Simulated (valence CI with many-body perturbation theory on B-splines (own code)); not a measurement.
## E1 line list for Lv102+

Calculated by relativistic CI+MBPT: four valence electrons over a frozen Dirac-Fock core [Ne], radial functions for each j: 11 s, 11 p, 9 d, 7 f, 5 g, 2 h, 1 i, with the one-electron correlation potential Σ1 (screened to all orders), the two-electron term Σ2, the three-electron term Σ3, Breit, model QED; selected single and double excitations, second order for the rest (own B-spline code, finite nucleus).

The last digits are not significant, and no measured levels were compared; by estimate large intervals hold to a few tenths of a per cent, small ones and those within an open d or f shell to about a per cent. The start configuration was taken from a lighter ion of the sequence.

Lines 1 to 50 of 243 in falling wavelength, among levels below 9072.9 eV, chosen from the strongest by gf and those to the six lowest levels. Wavelengths and rates use the calculated energies. Electric multipoles are in the length gauge, E1 and E2 with the static RPA response of the core. Weak lines are less certain than strong ones. Lines between different terms over intervals too small for the method are left out, as are lines whose strength nearly cancels. Where a level lies close to another of its J and parity, the split of strength between their lines is uncertain. The highest levels of a list are the least certain.

Levels are named by their leading jj configuration (3d3/2^4 stands for four electrons in 3d with j = 3/2), which in mixed levels can hold well under half, so a name can repeat and another be missing. Letters in brackets count levels of one name in rising energy.

| λ vac (nm) | Upper | Lower | A (s⁻¹) | S (a.u.) with core polarisation | S without |
| --- | --- | --- | --- | --- | --- |
| 4.577 | (3s 3p1/2 3p3/2 3d3/2) J=4 | (3s^2 3p3/2 3d3/2) J=3 | 2.24e+10 | 9.54e-03 | 9.66e-03 |
| 4.034 | (3s 3p1/2 3p3/2 3d5/2) J=5 | (3s^2 3p3/2 3d5/2) J=4 | 4.31e+10 | 1.54e-02 | 1.55e-02 |
| 3.972 | (3s 3p1/2 3p3/2^2) J=3 | (3s^2 3p3/2^2) J=2 | 3.87e+10 | 8.37e-03 | 8.47e-03 |
| 3.897 | (3s 3p1/2 3p3/2 3d5/2) J=4 [c] | (3s^2 3p3/2 3d5/2) J=3 | 3.10e+10 | 8.14e-03 | 8.23e-03 |
| 3.877 | (3s 3p1/2^2 3p3/2) J=2 | (3s^2 3p1/2 3p3/2) J=2 | 3.18e+10 | 4.57e-03 | 4.62e-03 |
| 3.793 | (3s 3p1/2 3p3/2 3d3/2) J=3 [c] | (3s^2 3p3/2 3d3/2) J=3 | 4.84e+10 | 9.13e-03 | 9.24e-03 |
| 3.777 | (3s 3p1/2^2 3d5/2) J=3 | (3s^2 3p1/2 3d5/2) J=3 | 4.10e+10 | 7.63e-03 | 7.72e-03 |
| 3.729 | (3s 3p1/2^2 3p3/2) J=2 | (3s^2 3p1/2 3p3/2) J=1 | 4.24e+10 | 5.43e-03 | 5.49e-03 |
| 3.715 | (3s 3p1/2^2 3d5/2) J=3 | (3s^2 3p1/2 3d5/2) J=2 | 6.17e+10 | 1.09e-02 | 1.11e-02 |
| 3.613 | (3s 3p1/2^2 3d3/2) J=1 | (3s^2 3p1/2 3d3/2) J=2 | 8.30e+10 | 5.80e-03 | 5.86e-03 |
| 3.586 | (3p1/2^2 3p3/2^2) J=2 | (3s 3p1/2 3p3/2^2) J=2 [b] | 4.41e+10 | 5.02e-03 | 5.08e-03 |
| 3.574 | (3s 3p1/2 3d3/2^2) J=2 [a] | (3s 3p1/2 3p3/2 3d3/2) J=3 [b] | 4.45e+10 | 5.01e-03 | 5.07e-03 |
| 3.559 | (3s 3p1/2 3p3/2 3d5/2) J=3 [d] | (3s^2 3p3/2 3d5/2) J=3 | 5.06e+10 | 7.88e-03 | 7.97e-03 |
| 3.532 | (3s 3p1/2 3p3/2^2) J=2 [b] | (3s^2 3p3/2^2) J=2 | 6.45e+10 | 7.01e-03 | 7.09e-03 |
| 3.472 | (3s 3p1/2^2 3d5/2) J=2 | (3s^2 3p1/2 3d5/2) J=3 | 9.51e+10 | 9.83e-03 | 9.94e-03 |
| 3.463 | (3s 3p1/2^2 3d3/2) J=2 | (3s^2 3p1/2 3d3/2) J=2 | 7.11e+10 | 7.29e-03 | 7.37e-03 |
| 3.447 | (3s 3p1/2^2 3d3/2) J=1 | (3s 3p1/2^2 3p3/2) J=1 | 3.83e+10 | 2.32e-03 | 2.34e-03 |
| 3.445 | (3s 3p1/2^2 3p3/2) J=1 | (3s^2 3p1/2 3p3/2) J=2 | 9.66e+10 | 5.85e-03 | 5.91e-03 |
| 3.433 | (3s 3p1/2 3d3/2^2) J=3 | (3s 3p1/2 3p3/2 3d3/2) J=3 [c] | 5.32e+10 | 7.44e-03 | 7.52e-03 |
| 3.407 | (3s 3p1/2 3d3/2^2) J=2 [a] | (3s 3p1/2 3p3/2 3d3/2) J=2 [b] | 6.38e+10 | 6.23e-03 | 6.30e-03 |
| 3.376 | (3s 3p1/2 3p3/2 3d5/2) J=3 [c] | (3s^2 3p3/2 3d5/2) J=4 | 7.23e+10 | 9.60e-03 | 9.71e-03 |
| 3.360 | (3s 3p1/2 3p3/2 3d5/2) J=4 [c] | (3s^2 3p3/2 3d5/2) J=4 | 3.94e+10 | 6.63e-03 | 6.70e-03 |
| 3.328 | (3s 3p1/2^2 3p3/2) J=1 | (3s^2 3p1/2 3p3/2) J=1 | 3.93e+10 | 2.14e-03 | 2.17e-03 |
| 3.320 | (3s 3p1/2 3p3/2 3d3/2) J=2 [b] | (3s 3p1/2 3p3/2^2) J=2 [b] | 6.00e+10 | 5.42e-03 | 5.48e-03 |
| 3.310 | (3s 3p1/2^2 3d3/2) J=2 | (3s 3p1/2^2 3p3/2) J=1 | 2.45e+10 | 2.19e-03 | 2.22e-03 |
| 3.293 | (3s^2 3p1/2 3d3/2) J=2 | (3s^2 3p1/2 3p3/2) J=2 | 3.16e+10 | 2.78e-03 | 2.81e-03 |
| 3.280 | (3s 3p1/2 3p3/2 3d3/2) J=2 [d] | (3s^2 3p3/2 3d3/2) J=3 | 6.52e+10 | 5.68e-03 | 5.74e-03 |
| 3.250 | (3p1/2^2 3d3/2^2) J=2 | (3s 3p1/2 3d3/2^2) J=2 [a] | 1.05e+11 | 8.88e-03 | 8.97e-03 |
| 3.230 | (3p1/2^2 3d3/2^2) J=2 | (3p1/2^2 3p3/2 3d3/2) J=3 | 1.49e+11 | 1.24e-02 | 1.25e-02 |
| 3.223 | (3p1/2^2 3p3/2^2) J=2 | (3s 3p1/2 3p3/2^2) J=3 | 1.64e+11 | 1.35e-02 | 1.37e-02 |
| 3.213 | (3p1/2^2 3p3/2 3d3/2) J=3 | (3s 3p1/2 3p3/2 3d3/2) J=4 | 1.38e+11 | 1.58e-02 | 1.60e-02 |
| 3.186 | (3s^2 3p1/2 3d3/2) J=2 | (3s^2 3p1/2 3p3/2) J=1 | 2.73e+08 | 2.18e-05 | 2.18e-05 |
| 3.136 | (3p1/2^2 3p3/2 3d3/2) J=1 | (3p1/2^2 3p3/2^2) J=2 | 1.68e+11 | 7.66e-03 | 7.74e-03 |
| 3.101 | (3s 3p1/2^2 3d3/2) J=1 | (3s 3p1/2^2 3p3/2) J=2 | 1.64e+10 | 7.24e-04 | 7.31e-04 |
| 2.990 | (3s 3p1/2^2 3d3/2) J=2 | (3s 3p1/2^2 3p3/2) J=2 | 2.35e+10 | 1.55e-03 | 1.56e-03 |
| 2.617 | (3s^2 3p1/2 3d3/2) J=1 | (3s^2 3p1/2 3p3/2) J=2 | 1.77e+10 | 4.69e-04 | 4.75e-04 |
| 2.549 | (3s^2 3p1/2 3d3/2) J=1 | (3s^2 3p1/2 3p3/2) J=1 | 6.57e+09 | 1.61e-04 | 1.62e-04 |
| 1.316 | (3s 3p1/2^2 3d5/2) J=2 | (3s^2 3p1/2 3d3/2) J=1 | 5.38e+11 | 3.03e-03 | 3.05e-03 |
| 1.309 | (3s 3p1/2 3p3/2 3d5/2) J=4 [b] | (3s^2 3p3/2 3d3/2) J=3 | 2.25e+11 | 2.25e-03 | 2.26e-03 |
| 1.247 | (3s 3p1/2 3p3/2 3d5/2) J=1 [a] | (3s 3p1/2 3p3/2^2) J=1 [b] | 6.39e+11 | 1.84e-03 | 1.85e-03 |
| 1.227 | (3s 3p1/2^2 3d5/2) J=3 | (3s^2 3p1/2 3d3/2) J=2 | 5.32e+10 | 3.39e-04 | 3.42e-04 |
| 1.201 | (3s 3p1/2 3p3/2 3d5/2) J=2 [b] | (3s 3p1/2 3p3/2^2) J=2 [b] | 1.33e+12 | 5.68e-03 | 5.72e-03 |
| 1.193 | (3s 3p1/2^2 3d5/2) J=2 | (3s^2 3p1/2 3d3/2) J=2 | 2.83e+09 | 1.19e-05 | 1.19e-05 |
| 1.189 | (3s 3p1/2 3p3/2 3d5/2) J=3 [c] | (3s 3p1/2 3p3/2^2) J=2 [b] | 6.28e+11 | 3.65e-03 | 3.68e-03 |
| 1.187 | (3s 3p1/2 3p3/2 3d5/2) J=1 [c] | (3s 3p1/2 3p3/2^2) J=1 [b] | 1.30e+12 | 3.21e-03 | 3.23e-03 |
| 1.185 | (3s^2 3p3/2 3d5/2) J=2 [a] | (3s^2 3p3/2^2) J=2 | 1.45e+12 | 5.98e-03 | 6.02e-03 |
| 1.185 | (3s^2 3p3/2 3d5/2) J=2 [b] | (3s^2 3p3/2^2) J=2 | 1.38e+12 | 5.68e-03 | 5.72e-03 |
| 1.184 | (3s 3p1/2 3p3/2 3d5/2) J=0 | (3s 3p1/2 3p3/2^2) J=1 [b] | 4.04e+12 | 3.31e-03 | 3.34e-03 |
| 1.184 | (3s^2 3d3/2 3d5/2) J=3 | (3s^2 3p3/2 3d3/2) J=2 | 3.86e+12 | 2.21e-02 | 2.23e-02 |
| 1.183 | (3s 3p1/2 3p3/2 3d5/2) J=1 [a] | (3s 3p1/2 3p3/2^2) J=0 | 1.32e+12 | 3.25e-03 | 3.27e-03 |

The run behind this took 3.8 min of wall time on one thread of Arm Neoverse V1. The host was shared with other jobs, which can slow a run.
